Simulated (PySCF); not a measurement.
Mean polarisability (bohr³) of eight compounds of closed-shell metals: PBE beside HF, computed with PySCF for isolated molecules in the bases named; differences from unrounded values. The eight are the first of their class met in an unordered collection, after screening for sound electronic states; none was chosen by its value. Each molecule has one DFT geometry for both levels.

| molecule | basis | HF | PBE | difference |
|---|---|---|---|---|
| Al(H)(OH)2(MeCN) (C2H6AlNO2), SMILES CC#N.[OH][AlH][OH] (of its parts, which are bonded in the computed structure), neutral, multiplicity 1 | def2-TZVP | 54.8 | 66.3 | 11.5 |
| Ga(Cl)2(SeH) (Cl2GaHSe), SMILES [Cl][Ga]([Cl])[SeH] | def2-TZVP | 71.0 | [?] | [?] |
| GeH5NZn, SMILES [GeH3][Zn][NH2] | def2-TZVPD | 66.5 | 77.9 | 11.5 |
| Al(F)(Et)(NH2) (C2H7AlFN), SMILES C[CH2][Al]([F])[NH2] | def2-TZVP | 49.7 | 57.8 | 8.0 |
| Be(Me)(NMe2) (C₃H₉BeN), SMILES [CH3][Be][N](C)C | def2-TZVP | 57.0 | [?] | [?] |
| Al(GeH3)(OH)2 (AlGeH5O2), SMILES [OH][Al]([OH])[GeH3] | def2-TZVP | 58.3 | 68.2 | 10.0 |
| H2Se2Zn, SMILES [SeH][Zn][SeH] | def2-TZVPD | 82.7 | 94.1 | 11.4 |
| C3H6AlF, SMILES C=[CH][Al]([CH3])[F] | def2-TZVP | 55.4 | [?] | [?] |

Problem. Fill in the missing entries. (Estimate from the structure and the level; the computed values follow.)

Solution. 
- Ga(Cl)2(SeH) (Cl2GaHSe), SMILES [Cl][Ga]([Cl])[SeH], PBE: 80.2
- Ga(Cl)2(SeH) (Cl2GaHSe), SMILES [Cl][Ga]([Cl])[SeH], difference: 9.2
- Be(Me)(NMe2) (C₃H₉BeN), SMILES [CH3][Be][N](C)C, PBE: 65.5
- Be(Me)(NMe2) (C₃H₉BeN), SMILES [CH3][Be][N](C)C, difference: 8.5
- C3H6AlF, SMILES C=[CH][Al]([CH3])[F], PBE: 61.2
- C3H6AlF, SMILES C=[CH][Al]([CH3])[F], difference: 5.8

PBE lies below HF in 0 and above it in 8 of the eight; the mean signed difference is 9.5 and the largest 11.5 bohr³.
